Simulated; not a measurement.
All-electron atom: the fermium ion Fm+ in [Rn] 5f12 7s0.75 7p0.25 (fractional occupations, a model configuration). All-electron calculation, scalar-relativistic Kohn-Sham, SCAN, spin-polarised, spherical densities, finite nucleus; open shells are filled with parallel spins first (spin-orbit coupling, left out, can overturn this in heavy ions); meta-GGA in the generalised Kohn-Sham scheme; Fermi nuclear charge, rms radius 5.89 fm (estimated from 0.836 A^(1/3) + 0.57 fm). Program: a radial shooting solver on a logarithmic mesh with Libxc functionals.

Radial electron density D(r) = 4 pi r^2 rho(r):

r (bohr)  D(r) (e/bohr)  spin D(r)
0.002579          92.30    0.00119
0.00358           117.8    0.00136
0.00497           139.1    0.00128
0.0069            148.9   0.000789
0.009578          143.1  -0.000127
0.0133            130.7   -0.00104
0.01846           135.0   -0.00105
0.02562           169.7   0.000177
0.03557           201.2    0.00122
0.04938           182.4    0.00297
0.06854           160.1     0.0226
0.09515           192.2      0.108
0.1321            173.7      0.324
0.1834            126.5      0.590
0.2545            147.7      0.448
0.3534            96.61    0.00637
0.4905            52.72      0.543
0.6809            48.49       1.92
0.9453            28.65       2.09
1.312             15.59       1.13
1.822             6.693      0.414
2.529             1.789      0.334
3.51             0.4869      0.332
4.873            0.1743      0.166
6.765           0.03543     0.0352
9.391          0.002949    0.00295

D(r) has 5 maxima, at r = 0.00718, 0.0373, 0.106, 0.257, 0.567 bohr, and minima at 0.0151, 0.0659, 0.183, 0.536 bohr, inside which lie 1.82, 10.69, 30.16, 64.13 electrons.

Time and hardware: the calculation behind this took 0.48 s of wall time on one thread (processor not recorded).
